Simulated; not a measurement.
`N[SiH2][SiH2]F` + CH₃SH → `CS[SiH2][SiH2]N` + H–F  (ligand exchange at the Si–F bond)

Computed with an electronic-structure code on PBE0-D4/def2-TZVP structures; ΔE is electronic, products minus reactants. CBS: MP2 limit from def2 TZ/QZ plus the TZ coupled-cluster correction, frozen cores. This one scheme is used for every species. DFT in def2-TZVPP. Each species was taken in one conformer, which may not be the lowest.

```csv
level,ΔE (kJ/mol)
PBE,56.8
MP2/def2-TZVPP,52.9
```

**Question.** What does CCSD(T)/CBS give? (Estimate.)

**Answer.** The calculation gave: +55.4 kJ/mol. The listed levels differ from it by 1.4, -2.5 kJ/mol.

Largest T1 diagnostic among the species: 0.011.

In def2-TZVPP, CCSD(T) changes the Hartree–Fock value by −35.7 kJ/mol (the triples alone add −6.6 kJ/mol) and MP2 changes it by −42.6 kJ/mol. The D4 term adds −18.4 kJ/mol with B3LYP and −10.4 kJ/mol with PBE0; it sums over pairs of atoms, weighted by their polarisabilities, and B3LYP, whose exchange is more repulsive, gets the larger term.

B3LYP here is the variant with VWN-RPA as its local correlation; programs differ in this.

CCSD(T)/CBS has its own doubt, a few kJ/mol and more with outer-core shells, so smaller differences from it don't rank the levels.

Wall times of runs on species here: PBE0-D4/def2-TZVP relaxation (4 runs), 0.76 to 92 s each. They ran on 2 to 4 threads of various AMD EPYC, Arm Neoverse and Intel Xeon processors (where recorded), plus one NVIDIA H100 GPU for one of the runs. Some shared hosts and GPUs; development build.
